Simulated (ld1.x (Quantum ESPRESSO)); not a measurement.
# Building the TM potential for Pm (LDA (PZ), scalar-relativistic).

ld1.x (Quantum ESPRESSO) 7.5 was run on this input:

```
&input
   title='Pm', zed=61., rel=1, dft='PZ', iswitch=3,
   config='[Xe] 4f5 5d1 6s1 6p0',
   nld=4, rlderiv=3.55, eminld=-5.0, emaxld=5.0, deld=0.02
 /
 &inputp
   pseudotype=2, tm=.true., lloc=2,
   nlcc=.true., rcore=0.80,
   file_pseudopw='Pm.UPF', file_wfcaegen='ae.wfc', file_wfcncgen='nc.wfc', file_beta='beta', file_chi='chi'
 /
4
5S  1  0   2.00   0.00  1.50  1.50  0.0
5P  2  1   6.00   0.00  2.35  2.35  0.0
4F  4  3   5.00   0.00  1.70  1.70  0.0
5D  3  2   1.00   0.00  3.25  3.25  0.0
 &test
   configts(1)='4f5 5s2 5p6 5d1 6s1 6p0'
 /
```

Command:

```bash
ld1.x < Pm.in > Pm.out
```

Output (shortened: banner, matrices, multipoles, cross overlaps and the repeated all-electron block are left out):

```
[... start of the log left out ...]
       r < 0.81 : rho core = a sin(br)/r    a=  47.75  b=   3.18

      Integrated core pseudo-charge :  18.05

      Wfc   5S  rcut= 1.513  Using Troullier-Martins method

      Wfc   5P  rcut= 2.373  Using Troullier-Martins method

      Wfc   4F  rcut= 1.715  Using Troullier-Martins method

       Warning: n=2, l=0 expected 1 nodes, found 2
       Setting wfc to zero for this iteration
       (This warning will only be printed once per wavefunction)

     ------------------- End of pseudopotential generation -------------------

     Computing logarithmic derivative in   3.56226

       Warning: n=1, l=0 expected 0 nodes, found 1
       Setting wfc to zero for this iteration
       (This warning will only be printed once per wavefunction)

       Warning: n=2, l=1 expected 0 nodes, found 1
       Setting wfc to zero for this iteration
       (This warning will only be printed once per wavefunction)

       Warning: n=4, l=3 expected 0 nodes, found 1
       Setting wfc to zero for this iteration
       (This warning will only be printed once per wavefunction)

 %%%%%%%%%%%%%%%%%%%%%%%%%%%%%%%%%%%%%%%%%%%%%%%%%%%%%%%%%%%%%%%%%%%%%%%%%%%%%%
     Error in routine run_pseudo (1):
     Errors in PS-KS equation
 %%%%%%%%%%%%%%%%%%%%%%%%%%%%%%%%%%%%%%%%%%%%%%%%%%%%%%%%%%%%%%%%%%%%%%%%%%%%%%

     stopping ...
```

The run stopped because the pseudo-atom solver did not find the valence states with the expected number of nodes, which is the usual sign of a ghost state.

The run took about 0.99 s on one core of a shared server CPU.
